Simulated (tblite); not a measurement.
C6H18Au6Se6 (coinage ring) at step 0 of a GFN2-xTB optimisation (tblite, gas phase), coordinates in Å:

```
  1 Se    4.304   -0.002    0.213
  2 Se    2.135    3.745   -2.225
  3 Se   -2.179    3.740    0.216
  4 Se   -4.346    0.004   -2.224
  5 Se   -2.185   -3.745    0.218
  6 Se    2.135   -3.745   -2.220
  7 Au    3.219    1.873   -1.005
  8 Au   -0.020    3.745   -1.000
  9 Au   -3.262    1.869   -1.002
 10 Au   -3.268   -1.873   -1.000
 11 Au   -0.025   -3.745   -1.004
 12 Au    3.216   -1.874   -1.002
 13 C     3.184    0.000    1.834
 14 H     2.125   -0.131    1.543
 15 H     3.311    0.968    2.365
 16 H     3.496   -0.834    2.498
 17 C     2.945    5.142   -1.104
 18 H     2.829    4.869   -0.035
 19 H     2.437    6.109   -1.298
 20 H     4.026    5.232   -1.347
 21 C    -1.539    2.625    1.687
 22 H    -1.099    1.690    1.274
 23 H    -2.379    2.372    2.364
 24 H    -0.767    3.168    2.257
 25 C    -5.958    0.002   -1.104
 26 H    -5.690    0.231   -0.053
 27 H    -6.438   -0.998   -1.150
 28 H    -6.668    0.767   -1.479
 29 C    -1.536   -2.622    1.684
 30 H    -0.810   -1.880    1.297
 31 H    -1.037   -3.259    2.445
 32 H    -2.395   -2.090    2.151
 33 C     2.944   -5.141   -1.107
 34 H     2.600   -5.028   -0.054
 35 H     4.051   -5.048   -1.144
 36 H     2.644   -6.136   -1.490
```

Spin-orbit coupling is left out, which matters for the heavier atoms here.

(1) What are the forces on the atoms (eV/Å)?

Answers

(1) 
```
  1 Se   -0.61    0.02   -0.22
  2 Se   -0.04   -0.12    0.89
  3 Se    0.30   -0.55   -0.37
  4 Se    0.17   -0.05    0.89
  5 Se    0.32    0.59   -0.38
  6 Se   -0.07    0.18    0.85
  7 Au   -0.06   -0.15   -0.11
  8 Au   -0.09   -0.07   -0.20
  9 Au    0.10    0.09   -0.21
 10 Au    0.11    0.00   -0.20
 11 Au   -0.11    0.02   -0.23
 12 Au   -0.07    0.12   -0.10
 13 C    -0.27    0.02    0.49
 14 H     0.52    0.08    0.13
 15 H     0.01   -0.59   -0.36
 16 H    -0.11    0.49   -0.46
 17 C     0.34    0.50    0.32
 18 H     0.05    0.14   -0.63
 19 H     0.26   -0.57    0.02
 20 H    -0.67   -0.10    0.05
 21 C     0.23   -0.59    0.53
 22 H    -0.28    0.58    0.25
 23 H     0.36    0.18   -0.41
 24 H    -0.33   -0.11   -0.24
 25 C    -0.66   -0.05    0.35
 26 H    -0.10   -0.14   -0.62
 27 H     0.30    0.55   -0.09
 28 H     0.44   -0.37    0.12
 29 C     0.18    0.42    0.75
 30 H    -0.43   -0.39    0.16
 31 H    -0.33    0.30   -0.48
 32 H     0.50   -0.42   -0.29
 33 C     0.38   -0.50    0.49
 34 H     0.23   -0.04   -0.73
 35 H    -0.69   -0.03   -0.09
 36 H     0.10    0.54    0.13
```

Cost: the GFN2-xTB geometry optimisation behind this (36 atoms in its input) took 6.9 s of wall time on 4 threads of Intel Xeon Platinum 8259CL, with a peak memory of 0.16 GiB. The host was shared with other jobs, which can slow a run.
